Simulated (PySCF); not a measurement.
Job file and geometry (Å, from PBE0-D3(BJ)/def2-SVP) of a spin–spin coupling run on SMILES C[O][Cu]<-[AsH3], CH6AsCuO, PBE/pcJ-1 As:pcSseg-1 Cu:pcSseg-1 indirect spin-spin coupling, non-relativistic, gas phase in PySCF; density fitting, a coarse starting grid and PySCF grid level 2 are the driver's defaults:

```
$ OMP_NUM_THREADS=1 python probes_run.py task.json out

{"job": {"kind": "j", "xc": "PBE", "basis": "pcJ-1"}, "charge": 0, "multiplicity": 1}
Cu     0.019710    -0.483210     0.183172
As     0.048940    -0.663428     2.426168
H      1.031632     0.163944     3.222766
H      0.324254    -1.987891     3.100486
H     -1.186779    -0.299994     3.218110
O     -0.004256    -0.439757    -1.599361
C     -0.022441     0.653069    -2.426816
H     -0.935998     1.287839    -2.332063
H      0.010602     0.342709    -3.494465
H      0.838976     1.349957    -2.293586
```

Problem. What does the program print?

Solution. 
```
coarse grid: 39968 points
cycle   1  E = -3977.7855344442  dE =  1.327e+01  |g| = 1.036e+01  |ddm| = 1.236e+01
cycle   2  E = -3902.7598601302  dE =  7.503e+01  |g| = 2.485e+01  |ddm| = 2.061e+01
cycle   3  E = -3972.5133341300  dE = -6.975e+01  |g| = 1.163e+01  |ddm| = 9.118e+00
cycle   4  E = -3964.6488593927  dE =  7.864e+00  |g| = 7.834e+00  |ddm| = 1.121e+01
cycle   5  E = -3963.2044505943  dE =  1.444e+00  |g| = 7.318e+00  |ddm| = 1.382e+01
cycle   6  E = -3991.4717070913  dE = -2.827e+01  |g| = 1.927e+00  |ddm| = 8.492e+00
cycle   7  E = -3989.4962376396  dE =  1.975e+00  |g| = 4.191e+00  |ddm| = 5.543e+00
cycle   8  E = -3991.8700567257  dE = -2.374e+00  |g| = 1.832e+00  |ddm| = 4.075e+00
cycle   9  E = -3992.1316591094  dE = -2.616e-01  |g| = 9.138e-01  |ddm| = 6.920e-01
cycle  10  E = -3992.2163463580  dE = -8.469e-02  |g| = 2.943e-01  |ddm| = 4.353e-01
cycle  11  E = -3992.2254756537  dE = -9.129e-03  |g| = 1.138e-01  |ddm| = 1.508e-01
cycle  12  E = -3992.2275487697  dE = -2.073e-03  |g| = 2.903e-02  |ddm| = 1.456e-01
cycle  13  E = -3992.2276950758  dE = -1.463e-04  |g| = 7.816e-03  |ddm| = 2.608e-02
cycle  14  E = -3992.2277170219  dE = -2.195e-05  |g| = 2.144e-03  |ddm| = 1.573e-02
cycle  15  E = -3992.2277176207  dE = -5.988e-07  |g| = 9.199e-04  |ddm| = 1.999e-03
final grid: 80760 points
cycle  16  E = -3992.2276980494  dE =  2.194e-06  |g| = 4.882e-03  |ddm| = 3.755e-03
cycle  17  E = -3992.2276408711  dE =  5.718e-05  |g| = 2.531e-02  |ddm| = 1.668e-02
cycle  18  E = -3992.2277003251  dE = -5.945e-05  |g| = 6.158e-04  |ddm| = 1.337e-02
cycle  19  E = -3992.2277004102  dE = -8.517e-08  |g| = 1.956e-04  |ddm| = 7.220e-04
cycle  20  E = -3992.2277004176  dE = -7.383e-09  |g| = 2.758e-05  |ddm| = 1.779e-04
cycle  21  E = -3992.2277004177  dE = -1.037e-10  |g| = 4.173e-06  |ddm| = 2.594e-05
converged SCF energy = -3992.2277004177

Indirect spin-spin couplings (Hz)
  i      j    bonds     total        FC       PSO       DSO        SD
  2 H    3 H    2     -7.936    -6.537     0.843    -2.242         -
  2 H    4 H    2     -7.286    -5.910     0.829    -2.205         -
  2 H    5 O    3     -2.145    -2.220    -0.265     0.340         -
  2 H    7 H    5      0.350     0.866     0.484    -1.001         -
  2 H    8 H    5     -0.360     0.095     0.733    -1.188         -
  2 H    9 H    5      0.627     0.920     0.218    -0.511         -
  3 H    4 H    2     -7.596    -6.198     0.840    -2.238         -
  3 H    5 O    3      0.681     0.575    -0.214     0.320         -
  3 H    6 C    4     -0.221    -0.008     0.235    -0.448         -
  3 H    8 H    5      0.879     1.436     0.738    -1.295         -
  3 H    9 H    5     -0.731     0.085     0.688    -1.505         -
  4 H    5 O    3     -1.435    -1.526    -0.244     0.335         -
  4 H    6 C    4     -0.448    -0.294     0.179    -0.334         -
  4 H    7 H    5      1.115     1.468     0.282    -0.635         -
  4 H    8 H    5     -0.321     0.160     0.741    -1.222         -
  4 H    9 H    5      1.162     1.789     0.568    -1.195         -
  5 O    6 C    1     28.539    27.424     1.261    -0.146         -
  5 O    7 H    2     -2.841    -2.317    -0.583     0.059         -
  5 O    8 H    2    -14.240   -13.560    -0.719     0.039         -
  5 O    9 H    2     -2.683    -2.175    -0.568     0.059         -
  6 C    7 H    1    123.918   122.617     0.424     0.877         -
  6 C    8 H    1    129.010   127.803     0.383     0.824         -
  6 C    9 H    1    123.767   122.460     0.427     0.881         -
  7 H    8 H    2    -10.244   -10.427     2.070    -1.887         -
  7 H    9 H    2     -9.102    -9.368     2.002    -1.737         -
  8 H    9 H    2    -10.164   -10.351     2.073    -1.886         -
```

Size and cost of the density-fitted run: 200 basis functions, 34 s wall time on 1 thread of an Arm Neoverse V1, shared host; peak memory 0.83 GiB.
